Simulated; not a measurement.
The numbers below are computed, except where a source is named.
These are the eigenvalues of the occupied orbitals of an atom or ion with whole-number occupations (hartree). Level of theory: Dirac Kohn-Sham, PBE, spin-unpolarised, spherical densities, finite nucleus; Fermi nuclear charge, rms radius of each element as measured or else 0.836 A^(1/3) + 0.57 fm (a radial shooting solver on a logarithmic mesh with Libxc functionals).

orbital  eigenvalue
1s1/2     -5632.734
2s1/2     -1101.074
2p1/2     -1068.089
2p3/2     -817.0916
3s1/2     -288.1757
3p1/2     -272.5765
3p3/2     -213.0662
3d3/2     -188.5722
3d5/2     -177.4186
4s1/2     -78.64890
4p1/2     -71.27403
4p3/2     -54.90555
4d3/2     -43.30962
4d5/2     -40.45746
4f5/2     -25.18024
4f7/2     -24.37405
5s1/2     -19.04776
5p1/2     -15.93195
5p3/2     -11.58025
5d3/2      -7.02416
5d5/2      -6.38510
6s1/2      -3.37484
6p1/2      -2.40639
6p3/2      -1.69092
5f5/2      -1.30651
5f7/2      -1.20462
6d3/2      -0.68144
7p1/2      -0.53066

Which element is it, and in what charge state? The configuration may be excited. Open shells, if any, fill j = l - 1/2 first.

Answer. Z = 103, lawrencium, charge +2: Lr2+ in [Rn] 5f13 6d1 7p1. The list shows which subshells hold electrons but not how many an open one holds; the 1s level, -5632.7 hartree, gives Z - s = 106.1 by -(Z - s)^2/2, which with screening and relativity narrows Z to a few neighbours, and the depths of the outer levels then fix element, charge and occupations together.

The run behind this took 0.23 s of wall time on one thread (processor not recorded).
